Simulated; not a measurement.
Species: ReF$_{2}$, net charge 0, sextet state. The spin state was set by rule; other spins were not relaxed. 
Coordinates optimised at B3LYP-D3(BJ)/def2-TZVP:
```
Re
F 1 1.9296
F 1 1.9296 2 180.00
```
Charge 0, spin multiplicity 6.

Wanted: vertical electron affinity (to the quintet state of charge -1; a negative value means that the extra electron is unbound and the number depends on the basis; each state is the SCF solution reached for its spin; the UHF <S^2> is 6.15 for the quintet (pure: 6.00)), in eV. UHF or UKS for open shells. No spin-orbit coupling. In def2 rows, elements after Kr have scalar-relativistic effective core potentials. Anions need diffuse functions: def2-D sets add few. 

```tsv
level	program	vertical electron affinity (eV)
PBE/def2-TZVPD	unnamed code	1.77
r2SCAN/def2-TZVPD	unnamed code	1.49
PBE0/def2-TZVPD	unnamed code	___
BHLYP/def2-TZVPD	unnamed code	1.77
wB97M-V/def2-TZVPD	unnamed code	1.94
wB97X/def2-TZVPD	unnamed code	___
```

Q: Some entries are withheld; supply them.

A: 
- PBE0/def2-TZVPD, vertical electron affinity (eV): 1.63
- wB97X/def2-TZVPD, vertical electron affinity (eV): 2.38
